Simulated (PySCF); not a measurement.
## Curvature of the energy in the electron number along the halogens, charge +2

Calculated with PySCF 2.14, in def2-TZVPPD, non-relativistic, def2-TZVPPD with the def2 core potential (28 electrons), ECP, def2-TZVPPD with the def2 core potential (60 electrons), ECP: one orbital is emptied in steps, and each cell gives the departure of E from the straight line at half an electron, in eV (from a cubic fit). The exact functional gives zero.

```json
{"species": "F²⁺", "orbital": "2p alpha", "LDA": "-2.92", "PBE": "-2.82", "r2SCAN": "-2.53", "PBE0": "-2.02", "BHandHLYP": "-1.22", "LC-wPBE": "-1.44", "wB97X": "-1.38", "UHF": "0.39"}
{"species": "Cl²⁺", "orbital": "3p alpha", "LDA": "-1.66", "PBE": "-1.62", "r2SCAN": "-1.48", "PBE0": "-1.17", "BHandHLYP": "-0.74", "LC-wPBE": "-0.43", "wB97X": "-0.51", "UHF": "0.18"}
{"species": "Br²⁺", "orbital": "4p alpha", "LDA": "-1.46", "PBE": "-1.41", "r2SCAN": "-1.32", "PBE0": "-1.02", "BHandHLYP": "-0.66", "LC-wPBE": "-0.29", "wB97X": "-0.37", "UHF": "0.14"}
{"species": "I²⁺", "orbital": "5p alpha", "LDA": "-1.24", "PBE": "-1.20", "r2SCAN": "-1.12", "PBE0": "-0.87", "BHandHLYP": "-0.57", "LC-wPBE": "-0.17", "wB97X": "-0.25", "UHF": "0.11"}
{"species": "At²⁺", "orbital": "6p alpha", "LDA": "-1.17", "PBE": "-1.14", "r2SCAN": "-1.05", "PBE0": "-0.82", "BHandHLYP": "-0.55", "LC-wPBE": "-0.13", "wB97X": "-0.22", "UHF": "0.10"}
```

Question: How does the mean departure depend on the functional?

Answer: LDA -1.69 eV; PBE -1.64 eV; r2SCAN -1.50 eV; PBE0 -1.18 eV; BHandHLYP -0.75 eV; LC-wPBE -0.49 eV; wB97X -0.55 eV; UHF 0.18 eV. Semilocal functionals are convex (delocalisation error), Hartree-Fock is concave or straight, and exact exchange removes curvature roughly in proportion to its share, so among the functionals the range-separated hybrids usually come closest to zero.

No spin-orbit coupling is included.

Cost: 32 of the runs behind this (PySCF) needed 0.19 to 16 s of wall time each (median 2.3 s), on one thread of AMD EPYC 7R13 or Arm Neoverse V1. The hosts were shared with other jobs.
